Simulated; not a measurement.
Reactions of C$_{2}$H$_{7}$BS, SMILES `CBCS`.

Calculated with an electronic-structure code (gas phase, PBE0-D4/def2-TZVP geometries, no zero-point term in ΔE). CBS: MP2 limit from def2 TZ/QZ plus the TZ coupled-cluster correction, frozen cores. This one scheme is used for every species. Functionals use def2-TZVPP. For Se outer-core shells are correlated without core-valence functions, which leaves a few kJ/mol of doubt a bond. Scalar relativity is left out up to krypton. One conformer a species, not always the lowest. Close contacts that the SMILES don't draw, and that count in the energies: S···B 2.15 Å in `CBCS`; Se···B 2.35 Å in `CBC[SeH]`.

```json
{"reaction": "`CBCS` + H₂Se → `CBC[SeH]` + H₂S", "MP2/CBS(def2) (kJ/mol)": "-16", "B2PLYP (kJ/mol)": "-14", "ωB97X-V (kJ/mol)": "-10", "CCSD(T)/CBS(def2) (kJ/mol)": "-16"}
{"reaction": "`CBCS` + `CNBF` → `CN(C)BF` + `BCS`", "MP2/CBS(def2) (kJ/mol)": "103", "B2PLYP (kJ/mol)": "94", "ωB97X-V (kJ/mol)": "89", "CCSD(T)/CBS(def2) (kJ/mol)": "95"}
{"reaction": "`CBCS` + `C=C(O)S` → `C=C(S)OC` + `BCS`", "MP2/CBS(def2) (kJ/mol)": "124", "B2PLYP (kJ/mol)": "109", "ωB97X-V (kJ/mol)": "106", "CCSD(T)/CBS(def2) (kJ/mol)": "116"}
{"reaction": "`CBCS` + `BF` → `CBBF` + CH₃SH", "MP2/CBS(def2) (kJ/mol)": "64", "B2PLYP (kJ/mol)": "46", "ωB97X-V (kJ/mol)": "43", "CCSD(T)/CBS(def2) (kJ/mol)": "52"}
{"reaction": "`CBCS` + `O[SiH2]S` → `SCO[SiH2]S` + `BC`", "MP2/CBS(def2) (kJ/mol)": "121", "B2PLYP (kJ/mol)": "106", "ωB97X-V (kJ/mol)": "101", "CCSD(T)/CBS(def2) (kJ/mol)": "111"}
{"reaction": "`CBCS` + `OCF` → `CBC(O)F` + CH₃SH", "MP2/CBS(def2) (kJ/mol)": "49", "B2PLYP (kJ/mol)": "34", "ωB97X-V (kJ/mol)": "32", "CCSD(T)/CBS(def2) (kJ/mol)": "39"}
{"reaction": "`CBCS` + `CCS` → `CBSCC` + CH₃SH", "MP2/CBS(def2) (kJ/mol)": "-75", "B2PLYP (kJ/mol)": "-82", "ωB97X-V (kJ/mol)": "-79", "CCSD(T)/CBS(def2) (kJ/mol)": "-77"}
{"reaction": "`CBCS` + `CC(O)=S` → `CBCC(O)=S` + CH₃SH", "MP2/CBS(def2) (kJ/mol)": "45", "B2PLYP (kJ/mol)": "37", "ωB97X-V (kJ/mol)": "35", "CCSD(T)/CBS(def2) (kJ/mol)": "39"}
{"reaction": "`CBCS` + H–F → `CBF` + CH₃SH", "MP2/CBS(def2) (kJ/mol)": "-113", "B2PLYP (kJ/mol)": "-140", "ωB97X-V (kJ/mol)": "-135", "CCSD(T)/CBS(def2) (kJ/mol)": "-122"}
{"reaction": "`CBCS` + `[SiH3]S` → `CB[SiH2]S` + CH₃SH", "MP2/CBS(def2) (kJ/mol)": "51", "B2PLYP (kJ/mol)": "40", "ωB97X-V (kJ/mol)": "36", "CCSD(T)/CBS(def2) (kJ/mol)": "41"}
```

Largest T1 diagnostic: 0.017, for `CC(O)=S`.

Wall times of runs on species here (2 to 14 atoms): PBE0-D4/def2-TZVPP single point (25 runs), 0.15 to 6.5 s each on 2 to 4 threads; wB97X-V/def2-TZVPP single point (25 runs), 0.4 to 14 s each on 2 to 4 threads; PBE0-D4/def2-TZVP relaxation (25 runs), 0.6 s to 2.9 min each on 2 to 4 threads; CCSD(T)/def2-TZVPP single point (25 runs), 0.25 s to 16 min each on 2 to 4 threads, plus one NVIDIA H100 GPU for one of the runs; PBE0-D4/def2-TZVP vibrational analysis (20 runs), 1.2 s to 3.7 min each on 2 to 4 threads. They ran on various AMD EPYC, Arm Neoverse and Intel Xeon processors (where recorded). Some hosts and some GPUs were shared, so the times are rough. The program was a development build.
